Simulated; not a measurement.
The numbers below are computed, except where a source is named.
The bismuth ion Bi3+, configuration [Hg].

Code: a radial shooting solver on a logarithmic mesh with Libxc functionals. Model: scalar-relativistic Kohn-Sham, BP86, spin-unpolarised, spherical densities, finite nucleus; Fermi nuclear charge, rms radius 5.5211 fm.

Energy parts (hartree):
| part | energy |
|---|---|
| total | -21524.9135 |
| kinetic | 24396.1518 |
| electron-nucleus | -53703.6540 |
| Hartree | 8178.6256 |
| exchange-correlation | -396.0369 |

Orbitals (lengths in bohr, moments of r in powers of bohr; <r^-3> diverges for s and p1/2; r(max) is where P^2 peaks):
| orbital | occ. | eigenvalue (hartree) | <r^-3> | r(max) | <r> | <1/r> |
|---|---|---|---|---|---|---|
| 1s | 2 | -3331.546 | - | 0.009662 | 0.01579 | 103.2 |
| 2s | 2 | -599.4879 | - | 0.05620 | 0.06649 | 24.25 |
| 2p | 6 | -513.2022 | 31040 | 0.04690 | 0.06054 | 21.22 |
| 3s | 2 | -145.5058 | - | 0.1585 | 0.1716 | 8.989 |
| 3p | 6 | -120.8380 | 7234 | 0.1588 | 0.1737 | 8.110 |
| 3d | 10 | -95.99394 | 871.4 | 0.1294 | 0.1575 | 7.604 |
| 4s | 2 | -34.19475 | - | 0.3558 | 0.3771 | 3.877 |
| 4p | 6 | -26.10789 | 1791 | 0.3759 | 0.4025 | 3.480 |
| 4d | 10 | -16.84480 | 191.5 | 0.3815 | 0.4225 | 3.131 |
| 5s | 2 | -6.82908 | - | 0.7704 | 0.8307 | 1.645 |
| 4f | 14 | -6.64782 | 39.37 | 0.3420 | 0.4409 | 2.745 |
| 5p | 6 | -4.55587 | 343.5 | 0.8597 | 0.9472 | 1.411 |
| 5d | 10 | -2.01861 | 24.66 | 1.031 | 1.219 | 1.073 |
| 6s | 2 | -1.47646 | - | 1.812 | 2.008 | 0.6381 |
| 6p | 0 | -1.01767 | 44.61 | 2.201 | 2.457 | 0.5141 |

The highest occupied level is 6s at -40.177 eV. Summed over all electrons, <r^2> = 41.04 bohr^2, which gives a Langevin (diamagnetic) susceptibility term of -32.5 x 10^-6 cm^3/mol. The electron density at the nucleus is 3.215e+06 e/bohr^3 (large components only).

Time and hardware: the calculation behind this took 0.22 s of wall time on one thread (processor not recorded).
